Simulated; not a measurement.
A nudged elastic band was laid between two geometries of BCl2H3Si + ClH (9 atoms, charge 0, multiplicity 1).

All numbers below come from RKS PBE0-D4/def2-SVP.

- movable images: 5
- climbing image: yes
- spring: 5.0 eV/Å²
- optimiser: quadratic models (default)
- start path: through a guess of the saddle point
- force threshold: 0.05 eV/Å
- iteration limit: 60
- end points: relaxed

First end point:

```xyz
9
Properties=species:S:1:pos:R:3
B -0.727 -0.348 0.807
Si 0.291 1.233 0.065
Cl -2.471 -0.410 0.747
Cl 0.112 -1.662 1.633
H 0.840 -2.144 -0.955
Cl 0.337 -1.634 -2.027
H -0.344 1.745 -1.185
H 0.238 2.321 1.097
H 1.725 0.898 -0.181
```

Last end point:

```xyz
9
Properties=species:S:1:pos:R:3
B -1.099 -1.780 0.438
Si 0.877 1.425 -0.348
Cl -2.301 -0.536 0.203
Cl -0.255 -1.895 1.958
H 0.930 0.033 -0.888
Cl -0.745 -2.901 -0.846
H -0.150 2.207 -1.098
H 0.525 1.384 1.101
H 2.218 2.063 -0.520
```

(1) Which bonds break or form, and what moves?

(2) What energy profile does the band end with?

(3) What is the geometry of the highest image?

Answers

(1) Bonds broken: B1–Si2, H5–Cl6. Bonds formed: B1–Cl6, Si2–H5. BCl2H3Si + ClH becomes BCl3 + H4Si.

(2) The forces met the threshold. The highest image is number 3 of 0 to 6, 83.8 kJ/mol above the first end and 174.9 kJ/mol above the last; the last end lies 91.1 kJ/mol below the first. Neighbouring images differ by up to 1.5 eV, so the band resolves the path poorly. A vibrational analysis at the climbing image gives one clearly imaginary mode, 680i cm⁻¹: a first-order saddle point. The orbitals stay closed-shell, which can raise the energy where a bond breaks towards radicals; this wasn't checked here.

| image | path coordinate (Å) | energy (kJ/mol) | B1–Si2 (Å) | H5–Cl6 (Å) | B1–Cl6 (Å) |
| --- | --- | --- | --- | --- | --- |
| 0 | 0.00 | 0.0 | 2.02 | 1.29 | 3.29 |
| 1 | 1.01 | 3.0 | 2.02 | 1.29 | 3.18 |
| 2 | 2.03 | 20.5 | 2.03 | 1.29 | 3.06 |
| 3 | 3.04 | 83.8 | 2.14 | 1.51 | 2.23 |
| 4 | 4.10 | -56.4 | 2.85 | 2.34 | 1.78 |
| 5 | 5.16 | -88.3 | 3.60 | 2.93 | 1.74 |
| 6 | 6.22 | -91.1 | 3.85 | 3.38 | 1.74 |

(3) 
```xyz
9
Properties=species:S:1:pos:R:3
B -0.500 -0.788 0.383
Si 0.439 1.079 -0.056
Cl -2.256 -0.566 0.400
Cl 0.323 -1.545 1.754
H 0.211 -0.660 -0.879
Cl -0.043 -2.050 -1.398
H -0.136 1.772 -1.245
H 0.038 1.768 1.204
H 1.923 0.990 -0.163
```

The run took 7 min on 2 threads of Arm Neoverse V2, on a shared host, peak memory 0.26 GiB.
